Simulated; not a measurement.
C$_{4}$H$_{8}$O (SMILES CCC(C)=O), singlet, at a GFN2-xTB geometry; R2SCAN/def2-SV(P).

A correct input:

The input:
Input:
```yaml
crystal:
  periodic: [false, false, false]
  atoms:
    - {symbol: C, position_ang: [1.78448905, 0.55139951, -0.27580427]}
    - {symbol: C, position_ang: [0.84323602, -0.28027089, 0.59942922]}
    - {symbol: C, position_ang: [-0.53704454, -0.30196726, -0.02611863]}
    - {symbol: C, position_ang: [-1.43870416, 0.82989416, 0.39522636]}
    - {symbol: O, position_ang: [-0.87634296, -1.15105377, -0.80958542]}
    - {symbol: H, position_ang: [2.78965850, 0.53729004, 0.13842081]}
    - {symbol: H, position_ang: [1.45031079, 1.58496763, -0.33377587]}
    - {symbol: H, position_ang: [1.81814479, 0.14217677, -1.28261326]}
    - {symbol: H, position_ang: [1.21987298, -1.30267625, 0.65448158]}
    - {symbol: H, position_ang: [0.79796690, 0.14413006, 1.60286304]}
    - {symbol: H, position_ang: [-0.90562319, 1.77636090, 0.35650951]}
    - {symbol: H, position_ang: [-1.75206771, 0.66092796, 1.42437461]}
    - {symbol: H, position_ang: [-2.31937746, 0.87091983, -0.23997308]}
basis:
  gaussian:
    orbitals: def2-SV_P_.json
hamiltonian:
  xc: r2scan
```
The basis file holds def2-SV(P) in the JSON format of the Basis Set Exchange.

It converges to -232.12872 Eh.

Edit:
Input:
```diff
   gaussian:
-    orbitals: def2-SV_P_.json
+  orbitals: def2-SV_P_.json
 hamiltonian:
```

**Question.** Predict the outcome of the edited job.

**Answer.** The block under gaussian lost its indent. The program stops before any SCF cycle: `Error: YAML parse error: error: line 18 column 11: 'gaussian:' is empty; name the basis at 'orbitals', or remove the key`.

Edit:
```diff
   xc: r2scan
+kpoints:
+  mp_grid: {grid: [1, 1, 1]}
```

**Question.** What does the program do after this edit?

**Answer.** A plane-wave key was typed in a Gaussian-basis run. The program stops before any SCF cycle: `Error: invalid value for 'basis.gaussian': such a run doesn't read kpoints; remove what it names`.

Edit:
```diff
 crystal:
-  periodic: [false, false, false]
   atoms:
```

**Question.** What does the program do after this edit?

**Answer.** periodic was left out. The program stops before any SCF cycle: `Error: YAML parse error: error: line 2 column 3: crystal: missing field 'lattice' (a structure is typed as 'lattice' and 'atoms', a molecule's as 'atoms' in Å alone, or read from a run's directory, 'checkpoint')`.

Edit:
```diff
   xc: r2scan
+magnetization: {spin_polarized: true, initial_magnetization: 2}
```

**Question.** What happens when this is run?

**Answer.** 2 unpaired electrons were typed, another state of the same parity. The run ends without an error, but with the wrong result: -231.99233 Eh against -232.12872 Eh for the correct input (85.6 kcal/mol). Signs: <S^2> 2.01 in place of 0.00.
